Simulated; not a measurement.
Values are calculated unless marked as measured or tabulated.
All-electron atom: Po XIII in [Xe] 4f14 5d4.

Level of theory: scalar-relativistic Kohn-Sham, LDA (Slater exchange, Perdew-Zunger correlation), spin-polarised, spherical densities, finite nucleus; open shells are filled with parallel spins first (spin-orbit coupling, left out, can overturn this in heavy ions); Fermi nuclear charge, rms radius 5.5628 fm (a radial shooting solver on a logarithmic mesh with Libxc functionals).

Energy parts (hartree):
total: -22130.4959
kinetic: 25170.8277
electron-nucleus: -54812.2157
Hartree: 7894.1194
exchange-correlation: -383.2273

Orbitals (lengths in bohr, moments of r in powers of bohr; <r^-3> diverges for s and p1/2):
orbital  occ.  eigenvalue (hartree)      <r^2>  <r^-3>
1s up       1             -3430.778  0.0003360       -
1s down     1             -3430.777  0.0003360       -
2s up       1             -625.8689   0.005080       -
2s down     1             -625.8450   0.005080       -
2p up       3             -535.5091   0.004360   32540
2p down     3             -535.4886   0.004360   32540
3s up       1             -157.8431    0.03262       -
3s down     1             -157.8300    0.03262       -
3p up       3             -132.1044    0.03397    7621
3p down     3             -132.0907    0.03397    7621
3d up       5             -106.5619    0.02814   911.8
3d down     5             -106.5429    0.02814   911.7
4s up       1             -42.64480     0.1545       -
4s down     1             -42.62034     0.1544       -
4p up       3             -34.19492     0.1773    1909
4p down     3             -34.17013     0.1772    1909
4d up       5             -24.64374     0.1969   203.6
4d down     5             -24.61468     0.1966   203.8
4f up       7             -14.14456     0.2142   42.69
4f down     7             -14.11040     0.2130   42.82
5s up       1             -13.81250     0.6916       -
5s down     1             -13.68493     0.6876       -
5p up       3             -11.25674     0.8547   426.1
5p down     3             -11.11200     0.8511   430.8
5d up       4              -8.25576      1.150   38.75
5d down     0              -8.10144      1.152   38.93

The highest occupied level is 5d up at -224.65 eV. Summed over all electrons, <r^2> = 18.01 bohr^2, which gives a Langevin (diamagnetic) susceptibility term of -14.3 x 10^-6 cm^3/mol. The spin density at the nucleus is -40.43 e/bohr^3 (1s -1.55, 2s -6.20, 3s -0.57, 4s 3.48, 5s -35.60). For comparison, the ionisation energy in NIST's Atomic Spectra Database is 235 eV (theoretical). In exact Kohn-Sham theory the highest level is minus the ionisation energy; the functional's error, spin-orbit coupling or QED terms that a run lacks, the filling of open shells and the uncertainty of a tabulated value can all part the two. Spin moment in Bohr magnetons: 4. The density falls to 0.001 e/bohr^3 at r = 2.20 bohr. The electron density at the nucleus is 3.472e+06 e/bohr^3 (large components only).

Run time: the calculation behind this took 0.36 s (wall time) on one thread (processor not recorded).
